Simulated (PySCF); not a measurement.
MF₃ across group 17

Level: PBE0, basis family def2-TZVP, scalar-relativistic core potentials from Rb on and no relativity for lighter atoms.

Each entry is the lowest minimum that a search over a few typed start shapes (and spin states, where more than one is plausible) found, or that minimum re-optimised at the stated level; isomers with ligand–ligand bonds, or fragments after loss of a ligand pair, can lie lower. Open shells are unrestricted; no spin–orbit coupling; PySCF with density fitting.

```csv
molecule,2S+1,point group,mean bond to the central atom (Å),gap (eV),lowest ω (cm⁻¹),dipole (D),polar-tensor charge of the central atom
BrF₃,?,?,?,?,?,?,?
IF₃,1,C2v,1.909,4.98,198,2.19,1.81
AtF₃,1,C2v,2.006,4.40,123,2.79,1.91
```

Fill in the row of BrF₃.

2S+1: 1; point group: C2v; mean bond to the central atom (Å): 1.780; gap (eV): 5.53; lowest ω (cm⁻¹): 249; dipole (D): 1.33; polar-tensor charge of the central atom: 1.73.

Spin–orbit coupling can matter for AtF₃.

Left out of the table are members whose search was unfinished or whose lowest solution was spin-contaminated, unstable, very soft or bonded differently.

Time and hardware: 3 timed runs behind this (inputs of 4 atoms) took 30 to 40 s of wall time each, on 4 threads (processor not recorded).
